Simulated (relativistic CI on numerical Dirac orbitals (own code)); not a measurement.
# Slater and spin-orbit integrals, Sg XVI

Calculated at this level of theory: Dirac-Coulomb-Breit CI, KLI orbitals optimised for each configuration, model QED (radiative potential, 1s self-energy scaled to tabulated hydrogen-like ionisation energies), unscaled Slater integrals (own radial code, finite nucleus).

Slater integrals F^k, G^k are unscaled and averaged over j, outside the closed core [Xe] 4f14 5d10 6p6; ζ comes from projecting the Hamiltonian with its Breit term on Σ l·s of the shell.

- 5f5.6s2: F^2(5f,5f) = 139140, F^4(5f,5f) = 93891, F^6(5f,5f) = 70254, ζ(5f) = 10980 cm⁻¹; <r>(5f) = 0.7347, <r^2>(5f) = 0.6172 (bohr units).
- 5f7: F^2(5f,5f) = 137710, F^4(5f,5f) = 92840, F^6(5f,5f) = 69423, ζ(5f) = 10672 cm⁻¹; <r>(5f) = 0.7423, <r^2>(5f) = 0.6305 (bohr units).
- 5f6.6s: F^2(5f,5f) = 138430, F^4(5f,5f) = 93367, F^6(5f,5f) = 69839, ζ(5f) = 10825, G^3(5f,6s) = 56351 cm⁻¹; <r>(5f) = 0.7385, <r^2>(5f) = 0.6238, <r>(6s) = 0.9675, <r^2>(6s) = 1.038 (bohr units).

Averages of the first 8 configurations, taken without configuration mixing, which lowers the lowest level and can move excited configurations by several eV; other configurations of the list can lie among them:

| Configuration | Parity | States | Average energy above the lowest level (eV) |
| --- | --- | --- | --- |
| 5f5.6s2 | odd | 2002 | 18.1 |
| 5f7 | odd | 3432 | 107.1 |
| 5f6.6s | even | 6006 | 61.5 |
| 5f4.6s2.7s | even | 2002 | 153.8 |
| 5f6.7s | even | 6006 | 237.7 |
| 5f4.6s2.7p | odd | 6006 | 181.0 |
| 5f3.6s2.7s2 | odd | 364 | 298.3 |
| 5f5.7s2 | odd | 2002 | 377.1 |

Cost: the calculation behind this needed 2.6 s on one thread (processor not recorded).
